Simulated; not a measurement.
Molecule: CH3Br3GeO, net charge 0, singlet state. 
Structure (B3LYP-D3(BJ)/def2-TZVP minimum search):
```
O
C 1 1.4299
H 2 1.0889 1 106.52
H 2 1.0927 3 109.13 1 120.25
H 2 1.0927 3 109.13 4 119.50
Ge 1 1.7583 2 120.13 3 -180.00
Br 6 2.2874 1 105.99 2 -180.00
Br 6 2.3103 1 110.03 2 59.82
Br 6 2.3103 1 110.03 2 -59.82
```
Charge 0, spin multiplicity 1.

Quantity: atomisation energy (electronic, to ground-state atoms), in eV. Valence correlation only, unless marked. UHF or UKS for open shells. No spin-orbit coupling. The frozen core is the preceding noble-gas configuration, with the filled d and f shells of earlier blocks. Non-relativistic. The coupled-cluster limit lacks core correlation, which all-electron functionals hold. Basis-set limits of correlation are two-point, X^-3; Hartree-Fock from the larger set.

```tsv
level	program	atomisation energy (eV)
PBE-D3(BJ)/def2-TZVPD	unnamed code + dftd3	31.09
revPBE-D4/def2-TZVPD	unnamed code + dftd4	30.16
B3LYP/def2-TZVPD	unnamed code	[?]
BHLYP-D4/def2-TZVPD	unnamed code + dftd4	29.08
HSE06-D3(BJ)/def2-TZVPD	unnamed code + dftd3	30.47
HSE06/def2-TZVPD	unnamed code	30.19
B2PLYP/def2-TZVPD	unnamed code	29.70
CCSD(T)/CBS(aug-cc-pVTZ,aug-cc-pVQZ)	unnamed code	[?]
```

Question: Complete the blanks.

Answer: 
- B3LYP/def2-TZVPD, atomisation energy (eV): 29.44
- CCSD(T)/CBS(aug-cc-pVTZ,aug-cc-pVQZ), atomisation energy (eV): 30.54
